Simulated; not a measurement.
Consider the formal exchange of groups at the Si–Se bond: `C[Se][SiH3]` + `CCF` → `FCC[SiH3]` + `C[SeH]`.

Program: an electronic-structure code. Geometries: PBE0-D4/def2-TZVP. ΔE: electronic, gas phase. CBS: MP2 limit from def2 TZ/QZ plus the TZ coupled-cluster correction, frozen cores. DFT in def2-TZVPP. HSE06 is defined as in plane-wave codes. For Se outer-core shells are correlated without core-valence functions, which leaves a few kJ/mol of doubt a bond. Scalar relativity is left out up to krypton. One conformer a species, not always the lowest.

```csv
level,ΔE (kJ/mol),difference from CCSD(T)/CBS
PBE-D4,72.3,0.0
revPBE-D4,71.6,-0.7
B97M-V,69.4,-2.9
r2SCANh-D4,72.9,0.6
CAM-B3LYP-D4,67.0,-5.3
B2PLYP,70.8,-1.5
PBE-QIDH,73.2,0.9
PBE,72.0,-0.3
revPBE,73.6,1.3
PBE0,73.0,0.7
HSE06,73.2,0.9
LC-ωPBE,68.2,-4.1
HF/def2-SVP,67.2,-5.1
MP2/def2-TZVPP,72.3,0.0
SCS-MP2/def2-QZVPP,72.6,0.3
CCSD/CBS(def2),72.1,-0.2
CCSD(T)/CBS,72.3,0
```

Largest T1 diagnostic among the species: 0.011.

At CCSD(T), def2-SVP lies −10.9 kJ/mol from the extrapolated value and def2-TZVPP −4.9 kJ/mol. Leaving LDA and LC-ωPBE aside and taking each functional with its dispersion term where it has one, the values, not all of them listed here, spread over 6.6 kJ/mol, from CAM-B3LYP-D4 to HSE06-D4. LDA lies −5.8 kJ/mol from PBE without D4.

CCSD(T)/CBS has its own doubt, a few kJ/mol and more with outer-core shells, so smaller differences from it don't rank the levels.

Wall times of runs on species here (6 to 11 atoms): revPBE-D4/def2-TZVPP single point (4 runs), 1.3 to 4.4 s each; CCSD(T)/def2-SVP single point (4 runs), 0.85 to 8 s each; B97M-V/def2-TZVPP single point (4 runs), 5.5 to 22 s each; PBE0-D4/def2-TZVP vibrational analysis (4 runs), 30 s to 4 min each. They ran on 2 threads of Arm Neoverse V1 (where recorded). Some hosts were shared with other jobs. The program was a development build.
